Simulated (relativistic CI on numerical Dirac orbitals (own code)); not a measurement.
**Electric-dipole transitions in Lv⁵⁷⁺**

These numbers are calculated, not measured: Dirac-Coulomb-Breit CI, orbitals from a KLI potential per configuration, model QED (radiative potential, 1s self-energy scaled to tabulated hydrogen-like ionisation energies up to Z = 110 and extrapolated), unscaled Slater integrals (own radial code, finite nucleus).

CI space (outside the closed core [Ar] 3d10): 4s2.4p6.4d10.4f13, 4s2.4p6.4d9.4f14, 4s2.4p6.4d10.4f12.5s, 4s2.4p6.4d10.4f11.5s2, 4s2.4p5.4d10.4f14, 4s2.4p6.4d10.4f12.5p, 4s2.4p6.4d10.4f11.5s.5p, 4s2.4p6.4d9.4f13.5s, 4s2.4p6.4d9.4f12.5s2, 4s2.4p6.4d10.4f12.5d, 4s2.4p6.4d8.4f14.5s, 4s2.4p6.4d10.4f11.5s.5d, 4s2.4p6.4d10.4f11.5p2, 4s.4p6.4d10.4f14, 4s2.4p6.4d9.4f12.5s.5p, 4s2.4p6.4d9.4f13.5p, 4s2.4p6.4d10.4f12.5f, 4s2.4p6.4d8.4f14.5p, 4s2.4p6.4d10.4f11.5p.5d, 4s2.4p6.4d8.4f13.5s2, 4s2.4p6.4d10.4f12.6s, 4s2.4p6.4d10.4f12.5g, 4s2.4p6.4d9.4f12.5p2, 4s2.4p5.4d10.4f12.5s2, 4s2.4p6.4d8.4f14.5d, 4s2.4p6.4d9.4f13.5d, 4s2.4p6.4d10.4f11.5d2, 4s2.4p6.4d10.4f12.6p, 4s2.4p5.4d9.4f14.5s, 4s2.4p5.4d10.4f13.5s, 4s2.4p6.4d10.4f12.6d, 4s2.4p6.4d9.4f13.6s, 4s2.4p6.4d10.4f12.7s, 4p6.4d10.4f14.5s. Levels of other configurations are missing.

| λ vac (Å) | Lower | Upper | A (s⁻¹) | log gf | S velocity/length |
| --- | --- | --- | --- | --- | --- |
| 10.278 | 4s2.4p6.4d10.4f13 2F°_7/2 [1] | 4s2.4p6.4d10.4f12.5d 2F_7/2 [396] | 1.21e+13 | 0.19 | 0.97 |
| 18.421 | 4s2.4p6.4d10.4f12.5s 2I_11/2 [19] | 4s2.4p6.4d9.4f13.5s 2H°_9/2 [364] | 1.12e+13 | 0.76 | 0.89 |
| 18.425 | 4s2.4p6.4d10.4f12.5s 2I_13/2 [18] | 4s2.4p6.4d9.4f13.5s 2H°_11/2 [360] | 1.04e+13 | 0.80 | 0.89 |
| 18.461 | 4s2.4p6.4d10.4f12.5s 4H_11/2 [10] | 4s2.4p6.4d9.4f13.5s 4G°_9/2 [338] | 6.62e+12 | 0.53 | 0.91 |
| 21.351 | 4s2.4p6.4d10.4f12.5p 4G°_11/2 [28] | 4s2.4p6.4d9.4f13.5p 4F_9/2 [310] | 1.58e+13 | 1.03 | 0.92 |
| 21.493 | 4s2.4p6.4d10.4f12.5p 2I°_13/2 [29] | 4s2.4p6.4d9.4f13.5p 2H_11/2 [306] | 1.04e+13 | 0.94 | 0.91 |
| 21.568 | 4s2.4p6.4d10.4f12.5s 2H_11/2 [4] | 4s2.4p6.4d9.4f13.5s 2G°_9/2 [124] | 1.02e+13 | 0.85 | 0.91 |
| 21.616 | 4s2.4p6.4d10.4f12.5s 4H_13/2 [3] | 4s2.4p6.4d9.4f13.5s 4G°_11/2 [120] | 8.85e+12 | 0.87 | 0.90 |
| 21.653 | 4s2.4p6.4d10.4f12.5s 2F_7/2 [6] | 4s2.4p6.4d9.4f13.5s 2D°_5/2 [123] | 7.17e+12 | 0.48 | 0.93 |
| 21.669 | 4s2.4p6.4d10.4f12.5s 4F_9/2 [5] | 4s2.4p6.4d9.4f13.5s 4D°_7/2 [122] | 5.77e+12 | 0.51 | 0.92 |
| 22.019 | 4s2.4p6.4d10.4f13 2F°_7/2 [1] | 4s2.4p6.4d9.4f14 2D_5/2 [25] | 4.52e+12 | 0.29 | 0.73 |
| 22.157 | 4s2.4p6.4d10.4f12.5p 2I°_13/2 [29] | 4s2.4p6.4d10.4f12.5d 2I_13/2 [268] | 6.92e+12 | 0.85 | 0.98 |
| 22.404 | 4s2.4p6.4d10.4f12.5p 4I°_11/2 [35] | 4s2.4p6.4d10.4f12.5d 4K_13/2 [341] | 8.78e+12 | 0.97 | 1.03 |
| 22.424 | 4s2.4p6.4d10.4f12.5p 2I°_13/2 [29] | 4s2.4p6.4d10.4f12.5d 2K_15/2 [261] | 8.74e+12 | 1.02 | 1.03 |
| 22.468 | 4s2.4p6.4d10.4f12.5p 2K°_13/2 [43] | 4s2.4p6.4d10.4f12.5d 2L_15/2 [366] | 8.72e+12 | 1.02 | 1.04 |
| 22.476 | 4s2.4p6.4d10.4f12.5s 4F_9/2 [5] | 4s2.4p6.4d9.4f13.5s 4F°_9/2 [109] | 3.96e+12 | 0.48 | 0.98 |
| 24.917 | 4s2.4p6.4d10.4f12.5s 2I_13/2 [18] | 4s2.4p6.4d10.4f12.5p 2I°_13/2 [114] | 3.96e+12 | 0.71 | 0.97 |
| 25.013 | 4s2.4p6.4d10.4f12.5s 4H_13/2 [3] | 4s2.4p6.4d10.4f12.5p 4H°_13/2 [64] | 3.41e+12 | 0.65 | 0.97 |
| 25.027 | 4s2.4p6.4d10.4f12.5s 4F_9/2 [5] | 4s2.4p6.4d10.4f12.5p 4G°_11/2 [65] | 3.76e+12 | 0.63 | 1.01 |
| 25.050 | 4s2.4p6.4d10.4f12.5s 2D_5/2 [7] | 4s2.4p6.4d10.4f12.5p 2F°_7/2 [69] | 5.31e+12 | 0.60 | 0.99 |
| 25.138 | 4s2.4p6.4d10.4f12.5s 2H_11/2 [4] | 4s2.4p6.4d10.4f12.5p 4H°_13/2 [64] | 2.26e+12 | 0.48 | 1.02 |
| 25.181 | 4s2.4p6.4d10.4f12.5s 2G_9/2 [13] | 4s2.4p6.4d10.4f12.5p 2I°_11/2 [96] | 4.84e+12 | 0.74 | 1.02 |
| 25.194 | 4s2.4p6.4d10.4f12.5s 4F_9/2 [5] | 4s2.4p6.4d10.4f12.5p 2G°_9/2 [60] | 2.62e+12 | 0.40 | 0.97 |
| 25.222 | 4s2.4p6.4d10.4f12.5s 2H_9/2 [23] | 4s2.4p6.4d10.4f12.5p 2I°_11/2 [138] | 5.95e+12 | 0.83 | 1.02 |
| 25.226 | 4s2.4p6.4d10.4f12.5s 4H_13/2 [3] | 4s2.4p6.4d10.4f12.5p 4I°_15/2 [58] | 6.01e+12 | 0.96 | 1.03 |
| 25.234 | 4s2.4p6.4d10.4f12.5s 4H_11/2 [10] | 4s2.4p6.4d10.4f12.5p 4I°_13/2 [83] | 5.73e+12 | 0.88 | 1.03 |
| 25.303 | 4s2.4p6.4d10.4f12.5s 2I_13/2 [18] | 4s2.4p6.4d10.4f12.5p 2K°_15/2 [102] | 5.96e+12 | 0.96 | 1.04 |
| 25.303 | 4s2.4p6.4d10.4f12.5s 2H_11/2 [4] | 4s2.4p6.4d10.4f12.5p 4G°_11/2 [59] | 2.35e+12 | 0.43 | 0.97 |
| 25.310 | 4s2.4p6.4d10.4f12.5s 4F_9/2 [5] | 4s2.4p6.4d10.4f12.5p 4G°_11/2 [59] | 2.25e+12 | 0.41 | 1.01 |
| 25.354 | 4s2.4p6.4d10.4f12.5s 2H_11/2 [4] | 4s2.4p6.4d10.4f12.5p 2G°_9/2 [57] | 4.05e+12 | 0.59 | 0.93 |

Terms are leading LS components. Brackets give the number of a level in order of energy, since labels repeat. The list gives strong lines, with weight on those to low levels, among the lowest 400 of 9997 levels, so that lines to higher ones, which can be the strongest, are missing. Levels whose partners in the same complex of configurations lie outside the list can be far off, and so can their lines. Rates are taken at the computed energies, electric ones in the length gauge. A velocity-to-length ratio far from 1 marks an uncertain rate.

At this charge energies of transitions that change n are usually good to better than 1 %, and those within a shell (Δn = 0) to a few per cent.

(1) From the table, what is the radiative lifetime of 4s2.4p6.4d10.4f12.5p 4H°_13/2?

## Answers

(1) The listed rates from this level add up to about 5.67e+12 s⁻¹, 100 % of its decay; with all channels τ = 1.76e-13 s.

LS names give the leading component of a level, which can be under half, so a name can repeat, a term be missing and a line seem to break the LS rules.

Run time: the run behind this needed 9.8 s on one thread (processor not recorded).
